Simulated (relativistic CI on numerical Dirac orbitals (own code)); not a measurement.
**Bh II: sensitivity of the levels to the model**

Base calculation: Dirac-Coulomb-Breit CI, orbitals from a KLI potential per configuration, a model potential for QED, valence Slater integrals scaled by 0.85, P86 correlation energy added to each configuration.

Configuration list (outside the closed core [Rn] 5f14): 6d⁴7s², 6d⁵7s, 6d⁶, 6d⁴7s7p, 6d³7s²7p, 6d⁵7p, 6d⁴7s7d, 6d³7s²6f, 6d³7s²8s, 6d⁴7s8s, 6d³7s²8p, 6d⁵6f, 6d⁵8s. Double excitations out of closed p, d and f shells are left out; levels of such configurations are missing from the list, as are those of other unlisted configurations, and high levels can miss mixing partners.

The lowest level and the first level of each name with at least 55 % of one term (blank where a level has no safe partner in the second run):

```
     Level  Base (cm⁻¹)  Shift (cm⁻¹)
6d⁴7s² ⁵D0          0.0           0.0
 6d⁵7s ⁷S3       3941.4         +17.2
6d⁴7s² ⁵D1       5743.6         -43.4
6d⁴7s² ⁵D2       9216.0        -108.6
6d⁴7s² ⁵D3      11457.5        -139.1
 6d⁵7s ⁵G3      26038.5        -169.1
 6d⁵7s ⁵G6      26119.7        -169.5
 6d⁵7s ⁵G5      27107.7        -144.2
6d⁴7s² ³H6      28591.9        -239.9
 6d⁵7s ³I5      37733.9        -216.1
 6d⁵7s ⁵F1      38490.8         -18.7
 6d⁵7s ⁵F5      39700.5         -49.6
```

Correlation outside the listed configurations is missing or only estimated: errors of thousands of cm⁻¹ between configurations and terms are usual at this charge. Rates and lifetimes follow the computed energies and can be off by large factors. The fine structure of a lone outer electron comes out too small, for d and f at times inverted, and misplaced configurations move strength between like terms.

One thing was changed in a second run, which moved the levels as shown. Which?
A. only the first 3 configurations
B. self-excluded LDA correlation estimate
C. Breit term removed
D. QED terms removed
E. Slater integrals left unscaled

A. Only the first 3 configurations. With fewer configurations the levels that remain lose their mixing partners.

LS names give the leading component of a level, which can be under half, so a name can repeat, a term be missing and a line seem to break the LS rules.

Of two timed runs behind this, the shorter took 0.39 s of wall time and the longer 2.2 s, on one thread of Intel Xeon 6975P-C (Granite Rapids). The hosts were shared, so the times are rough.
